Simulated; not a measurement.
Reactions of `[AlH2][O]C[SiH2]S`.

Gas-phase electronic energies from the program, PBE0-D4/def2-TZVP geometries. CCSD(T)/CBS adds triple-zeta CCSD(T) − MP2 to the extrapolated MP2 energy (def2 sets, frozen cores). This one scheme is used for every species. For Se outer-core shells are correlated without core-valence functions, which leaves a few kJ/mol of doubt a bond. Scalar relativity is left out up to krypton. Each species was taken in one conformer, which may not be the lowest. Close contacts that the SMILES don't draw, and that count in the energies: Se···Al 2.66 Å in `[AlH2][O]C[SeH]`; S···Al 2.50 Å in `[AlH2][CH](S)O[SiH3]`.

(1) Order these by ΔE at CCSD(T)/CBS, lowest first. (Estimate.)
A. `[AlH2][O]C[SiH2]S` → `C[O][AlH][S][SiH3]`
B. `[AlH2][O]C[SiH2]S` + `C[SiH2][SiH](F)F` → `C[SiH2][SiH2]S` + `F[SiH](F)C[O][AlH2]`
C. `[AlH2][O]C[SiH2]S` + H₂Se → `S[SiH2]C[SeH]` + `[OH][AlH2]`
D. `[AlH2][O]C[SiH2]S` + H₂Se → `[SiH3]S` + `[AlH2][O]C[SeH]`
E. `[AlH2][O]C[SiH2]S` + SiH₄ → `[AlH2][O]C[SiH2][SiH3]` + H₂S
F. `[AlH2][O]C[SiH2]S` + `BS` → `B[S][AlH2]` + `OC[SiH2]S`
G. `[AlH2][O]C[SiH2]S` → `[AlH2][CH](S)O[SiH3]`
H. `[AlH2][O]C[SiH2]S` + H₂ → `[AlH2][O]C[SiH3]` + H₂S

Largest T1 diagnostic: 0.015, for `BS`.

Results:

(1) A (-32.1 kcal/mol), C (-15.7 kcal/mol), B (-3.6 kcal/mol), D (+1.6 kcal/mol), F (+8.3 kcal/mol), H (+10.6 kcal/mol), E (+15.1 kcal/mol), G (+31.0 kcal/mol).

Wall times of runs on species here (2 to 14 atoms): PBE0-D4/def2-TZVP relaxation (19 runs), 0.15 to 81 s each; PBE0-D4/def2-TZVP vibrational analysis (15 runs), 0.15 s to 3.6 min each. They ran on 2 to 4 threads of various AMD EPYC, Arm Neoverse and Intel Xeon processors (where recorded). Some hosts were shared with other jobs. The program was a development build.
